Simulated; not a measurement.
`CBS[SiH3]` + NH₃ → `CBN` + `[SiH3]S`  (ligand exchange at a B–S bond)

Computed with an electronic-structure code on PBE0-D4/def2-TZVP structures; ΔE is electronic, products minus reactants. CBS: MP2 limit from def2 TZ/QZ plus the TZ coupled-cluster correction, frozen cores. This one scheme is used for every species. DFT in def2-TZVPP. Each species was taken in one conformer, which may not be the lowest.

| level | ΔE (kJ/mol) |
| --- | --- |
| r2SCAN-D4 | -45.3 |
| B97M-V | -43.9 |
| CAM-B3LYP | -60.3 |
| CCSD(T)/def2-SVP | -57.4 |

(1) What does CCSD(T)/CBS give? (Estimate.)

Largest T1 diagnostic among the species: 0.013.

Results:

(1) The calculation gave: -44.5 kJ/mol. The listed levels differ from it by -0.8, 0.6, -15.8, -12.9 kJ/mol.

Leaving LDA and LC-ωPBE aside and taking each functional with its dispersion term where it has one, the values, not all of them listed here, spread over 16.4 kJ/mol, from CAM-B3LYP-D4 to revPBE-D4. LDA lies −5.9 kJ/mol from PBE without D4. At CCSD(T), def2-SVP lies −13.0 kJ/mol from the extrapolated value and def2-TZVPP −2.2 kJ/mol. The D4 term adds +6.4 kJ/mol with B3LYP and +3.6 kJ/mol with PBE0; it sums over pairs of atoms, weighted by their polarisabilities, and B3LYP, whose exchange is more repulsive, gets the larger term.

B3LYP here is the variant with VWN-RPA as its local correlation; programs differ in this.

CCSD(T)/CBS has its own doubt, a few kJ/mol and more with outer-core shells, so smaller differences from it don't rank the levels.

Wall-clock times of runs on species here (4 to 11 atoms): CCSD(T)/def2-SVP single point (4 runs), 0.45 to 4.3 s each; PBE0-D4/def2-TZVPP single point (4 runs), 0.46 to 4.8 s each; r2SCAN-D4/def2-TZVPP single point (4 runs), 1.4 to 7 s each; PBE0-D4/def2-TZVP vibrational analysis (4 runs), 7.5 s to 3.4 min each. They ran on 2 threads of AMD EPYC 7R13 or Arm Neoverse V1 (where recorded). Some hosts were shared, and the program was a development build.
